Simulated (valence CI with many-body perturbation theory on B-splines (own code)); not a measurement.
# E1 line list for Hs XXVII

Method: valence CI with perturbative core correlation (CI+MBPT): four valence electrons over a frozen Dirac-Fock core [Xe] 4f14 5d10, radial functions for each j: 8 s, 8 p, 9 d, 9 f, 6 g, 3 h, 2 i, with the one-electron correlation potential Σ1, the two-electron term Σ2, the three-electron term Σ3, Breit, model QED; selected CI, second order for the rest, scaled by the run's own slope (own B-spline code, finite nucleus).

No measured spectrum was set against this ion. As an estimate, large intervals hold to a few tenths of a per cent, small ones and those within an open d or f shell to about a per cent. Core correlation moves these levels by up to 13000 cm⁻¹, and in measured spectra 5 to 20 % of such shifts remained as error; rates that hang on mixing are uncertain with them. The start configuration was taken from a lighter ion of the sequence.

Lines 101 to 150 of 197 in falling wavelength, among levels below 15.488 eV, chosen from the strongest by gf and those to the six lowest levels. Wavelengths and rates use the calculated energies. Electric multipoles are in the length gauge, E1 and E2 with the static RPA response of the core. Weak lines are less certain than strong ones. Lines between different terms over intervals too small for the method are left out, as are lines whose strength nearly cancels. Where a level lies close to another of its J and parity, the split of strength between their lines is uncertain. The highest levels of a list are the least certain.

Levels are named by their leading jj configuration (3d3/2^4 stands for four electrons in 3d with j = 3/2), which in mixed levels can hold well under half, so a name can repeat and another be missing. Letters in brackets count levels of one name in rising energy.

| λ vac (nm) | Upper | Lower | A (s⁻¹) | S (a.u.) with core polarisation | S without |
| --- | --- | --- | --- | --- | --- |
| 260.2 | (5f5/2 5f7/2^2 6s) J=6 [b] | (5f5/2 5f7/2 6s^2) J=6 | 2.10e+03 | 2.37e-04 | 3.52e-04 |
| 253.4 | (5f5/2^3 5f7/2) J=4 [b] | (5f5/2^2 5f7/2 6s) J=4 [b] | 7.68e+03 | 5.55e-04 | 8.17e-04 |
| 251.3 | (5f5/2^3 5f7/2) J=5 [b] | (5f5/2^2 5f7/2 6s) J=5 [b] | 1.47e+03 | 1.26e-04 | 1.83e-04 |
| 249.8 | (5f5/2^2 5f7/2 6s) J=1 [c] | (5f5/2^2 6s^2) J=0 | 7.28e+03 | 1.68e-04 | 2.50e-04 |
| 248.0 | (5f5/2^2 5f7/2 6s) J=2 [a] | (5f5/2^2 6s^2) J=2 | 1.45e+03 | 5.45e-05 | 8.10e-05 |
| 246.2 | (5f5/2^3 5f7/2) J=6 | (5f5/2^2 5f7/2 6s) J=6 [a] | 5.22e+02 | 5.00e-05 | 7.52e-05 |
| 244.3 | (5f5/2^2 5f7/2 6s) J=5 [a] | (5f5/2^2 6s^2) J=4 | 3.72e+01 | 2.94e-06 | 3.94e-06 |
| 242.7 | (5f5/2 5f7/2 6s^2) J=2 | (5f5/2^3 6s) J=3 | 5.18e+03 | 1.83e-04 | 2.70e-04 |
| 242.4 | (5f5/2^2 5f7/2 6s) J=3 [a] | (5f5/2^2 6s^2) J=2 | 1.76e+03 | 8.65e-05 | 1.29e-04 |
| 237.4 | (5f7/2^2 6s^2) J=4 | (5f5/2^2 5f7/2 6s) J=4 [c] | 1.08e+03 | 6.41e-05 | 9.41e-05 |
| 235.8 | (5f5/2^2 5f7/2 6s) J=4 [b] | (5f5/2^4) J=4 | 4.27e+03 | 2.49e-04 | 3.66e-04 |
| 232.7 | (5f5/2^2 5f7/2 6s) J=3 [d] | (5f5/2^4) J=2 | 3.42e+03 | 1.49e-04 | 2.18e-04 |
| 224.6 | (5f5/2 5f7/2^2 6s) J=5 | (5f5/2^3 5f7/2) J=5 [a] | 7.16e+02 | 4.40e-05 | 6.42e-05 |
| 221.6 | (5f5/2^3 5f7/2) J=5 [b] | (5f5/2^2 5f7/2 6s) J=4 [a] | 7.04e+03 | 4.16e-04 | 6.13e-04 |
| 219.5 | (5f5/2^2 5f7/2 6s) J=3 [b] | (5f5/2^4) J=4 | 5.34e+03 | 1.95e-04 | 2.82e-04 |
| 218.4 | (5f7/2^2 6s^2) J=4 | (5f5/2^2 5f7/2 6s) J=4 [b] | 1.31e+03 | 6.08e-05 | 9.17e-05 |
| 217.4 | (5f5/2^3 5f7/2) J=1 | (5f5/2^3 6s) J=2 [b] | 6.54e+03 | 9.95e-05 | 1.41e-04 |
| 217.0 | (5f5/2^2 5f7/2 6s) J=4 [c] | (5f5/2^4) J=4 | 2.43e+03 | 1.10e-04 | 1.63e-04 |
| 215.9 | (5f5/2^2 5f7/2 6s) J=4 [d] | (5f5/2 5f7/2 6s^2) J=5 | 6.61e+03 | 2.96e-04 | 4.41e-04 |
| 215.1 | (5f5/2^3 5f7/2) J=2 [a] | (5f5/2^3 6s) J=3 | 1.69e+03 | 4.14e-05 | 5.80e-05 |
| 210.1 | (5f5/2^2 5f7/2 6s) J=1 [c] | (5f5/2^4) J=2 | 2.15e+04 | 2.95e-04 | 4.38e-04 |
| 209.2 | (5f5/2 5f7/2^2 6s) J=5 | (5f5/2 5f7/2 6s^2) J=4 | 6.26e+02 | 3.11e-05 | 4.70e-05 |
| 207.0 | (5f5/2^2 5f7/2 6s) J=2 [d] | (5f5/2^4) J=2 | 1.19e+04 | 2.60e-04 | 3.78e-04 |
| 205.5 | (5f5/2^3 5f7/2) J=4 [b] | (5f5/2^2 5f7/2 6s) J=5 [b] | 2.81e+03 | 1.08e-04 | 1.62e-04 |
| 205.0 | (5f5/2^3 5f7/2) J=3 [b] | (5f5/2^3 6s) J=3 | 7.29e+02 | 2.17e-05 | 3.07e-05 |
| 201.8 | (5f5/2 5f7/2^2 6s) J=4 | (5f5/2 5f7/2 6s^2) J=4 | 2.75e+03 | 1.00e-04 | 1.51e-04 |
| 201.6 | (5f5/2 5f7/2^2 6s) J=4 | (5f5/2 5f7/2 6s^2) J=3 | 8.77e+03 | 3.19e-04 | 4.73e-04 |
| 199.6 | (5f5/2 5f7/2 6s^2) J=5 | (5f5/2^3 6s) J=5 | 4.80e+03 | 2.07e-04 | 3.09e-04 |
| 198.6 | (5f5/2^3 5f7/2) J=4 [b] | (5f5/2^2 5f7/2 6s) J=3 [a] | 4.49e+03 | 1.56e-04 | 2.27e-04 |
| 194.9 | (5f5/2^2 5f7/2 6s) J=1 [a] | (5f5/2^2 6s^2) J=2 | 1.46e+04 | 1.60e-04 | 2.37e-04 |
| 194.2 | (5f5/2^2 5f7/2 6s) J=3 [c] | (5f5/2^4) J=4 | 4.84e+03 | 1.22e-04 | 1.80e-04 |
| 193.9 | (5f5/2 5f7/2^2 6s) J=6 [b] | (5f5/2^3 5f7/2) J=5 [a] | 6.47e+02 | 3.03e-05 | 4.31e-05 |
| 193.7 | (5f5/2^2 5f7/2 6s) J=4 [a] | (5f5/2^2 6s^2) J=4 | 3.44e+03 | 1.11e-04 | 1.65e-04 |
| 191.7 | (5f5/2^2 5f7/2^2) J=6 | (5f5/2^2 5f7/2 6s) J=7 [a] | 5.71e+02 | 2.58e-05 | 3.87e-05 |
| 188.4 | (5f5/2^2 5f7/2 6s) J=2 [b] | (5f5/2^2 6s^2) J=2 | 2.04e+04 | 3.36e-04 | 4.93e-04 |
| 188.0 | (5f5/2^3 5f7/2) J=2 [a] | (5f5/2^3 6s) J=2 [b] | 1.59e+03 | 2.60e-05 | 3.84e-05 |
| 187.8 | (5f5/2^2 5f7/2^2) J=6 | (5f5/2^2 5f7/2 6s) J=5 [b] | 7.40e+02 | 3.14e-05 | 4.76e-05 |
| 181.8 | (5f7/2^2 6s^2) J=4 | (5f5/2^2 5f7/2 6s) J=5 [b] | 9.08e+03 | 2.43e-04 | 3.60e-04 |
| 180.8 | (5f5/2^2 5f7/2 6s) J=3 [a] | (5f5/2^2 6s^2) J=4 | 7.61e+02 | 1.56e-05 | 2.34e-05 |
| 180.8 | (5f5/2^2 5f7/2 6s) J=3 [b] | (5f5/2^2 6s^2) J=2 | 3.86e+02 | 7.89e-06 | 1.19e-05 |
| 179.8 | (5f5/2^3 5f7/2) J=1 | (5f5/2^3 6s) J=2 [a] | 3.37e+03 | 2.90e-05 | 4.33e-05 |
| 179.1 | (5f5/2^3 5f7/2) J=5 [b] | (5f5/2^2 5f7/2 6s) J=5 [a] | 1.22e+03 | 3.81e-05 | 5.53e-05 |
| 177.7 | (5f5/2 5f7/2^2 6s) J=5 | (5f5/2 5f7/2 6s^2) J=5 | 8.69e+03 | 2.65e-04 | 3.95e-04 |
| 175.5 | (5f5/2^2 5f7/2 6s) J=5 [b] | (5f5/2^2 6s^2) J=4 | 5.94e+02 | 1.74e-05 | 2.49e-05 |
| 173.8 | (5f5/2 5f7/2 6s^2) J=2 | (5f5/2^3 6s) J=2 [a] | 1.19e+04 | 1.54e-04 | 2.30e-04 |
| 170.6 | (5f5/2 5f7/2 6s^2) J=4 | (5f5/2^3 6s) J=5 | 1.70e+04 | 3.75e-04 | 5.56e-04 |
| 169.1 | (5f5/2^3 5f7/2) J=5 [b] | (5f5/2^2 5f7/2 6s) J=6 [a] | 1.17e+03 | 3.07e-05 | 4.55e-05 |
| 165.6 | (5f5/2^3 5f7/2) J=1 | (5f5/2^3 6s) J=1 | 1.97e+03 | 1.32e-05 | 1.92e-05 |
| 163.3 | (5f5/2^2 5f7/2 6s) J=3 [c] | (5f5/2^2 6s^2) J=2 | 8.80e+03 | 1.32e-04 | 1.94e-04 |
| 162.8 | (5f5/2 5f7/2 6s^2) J=5 | (5f5/2^3 6s) J=4 | 3.86e+00 | 9.03e-08 | 1.62e-07 |

Time and hardware: the calculation behind this took 6.8 min of wall time on one thread of Intel Xeon at 2.3 GHz. The host was shared with other jobs, which can slow a run.
